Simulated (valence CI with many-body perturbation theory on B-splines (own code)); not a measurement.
# Cn96+ in brief

Method: valence CI with perturbative core correlation (CI+MBPT): six valence electrons over a frozen Dirac-Fock core [Ne], a basis of 9 s, 9 p, 8 d, 6 f, 3 g, 1 h functions for each j, with the one-electron correlation potential Σ1, the two-electron term Σ2, the three-electron term Σ3, Breit, model QED; selected CI, second order for the rest, scaled by the run's own slope (own B-spline code, finite nucleus).

No measured spectrum was set against this ion. As an estimate, large intervals hold to a few tenths of a per cent, small ones and those within an open d or f shell to about a per cent. Among the levels kept, up to 1700 cm⁻¹ of a level comes from second order outside the variational space, and about a tenth of that is noise between levels of different J, which matters for small intervals. The start configuration was taken from a lighter ion of the sequence.

Levels are named by their leading jj configuration (3d3/2^4 stands for four electrons in 3d with j = 3/2), which in mixed levels can hold well under half, so a name can repeat and another be missing.

Rates and lifetimes use the calculated energies. Strong lines usually hold to 10 to 20 %, long lifetimes can be off by a factor of two.

Q: What is the ground level?

A: (3s^2 3p1/2^2 3p3/2^2) J=2, composition 67 % 3s²3p⁴ ³P + 33 % 3s²3p⁴ ¹D, g = 1.302.

Q: What are the static dipole polarisabilities of the lowest levels?

A: (3s^2 3p1/2^2 3p3/2^2) J=2 0.000362; (3s^2 3p1/2^2 3p3/2^2) J=0 0.000362 bohr³, of which the core gives 6.23e-06.

Q: Where does the other parity begin?

A: At (3s^2 3p1/2^2 3p3/2 3d3/2) J=2, 406.2 eV.

Q: Among levels below 3856.4 eV, which E1 lines absorb most strongly from the ground level?

A: to (3s^2 3p1/2 3p3/2^2 3d3/2) J=2 at 0.3607 nm, f = 0.500; to (3s^2 3p1/2 3p3/2^2 3d3/2) J=3 at 0.3627 nm, f = 0.429; to (3s^2 3p1/2 3p3/2^2 3d3/2) J=1 at 0.3568 nm, f = 0.234.

Q: How well does LS coupling describe the low levels?

A: Among the lowest 20 levels the leading LS term, summed over configurations, holds 45 % on average. For single configurations the figures are 45 % in LS and 100 % in jj coupling. Terms mix most in the J = 2 level at 1402.8 eV, where the leading one holds 23 %.

Timing: the calculation behind this took 5.1 min of wall time on one thread of Intel Xeon at 2.3 GHz. The host was shared with other jobs.
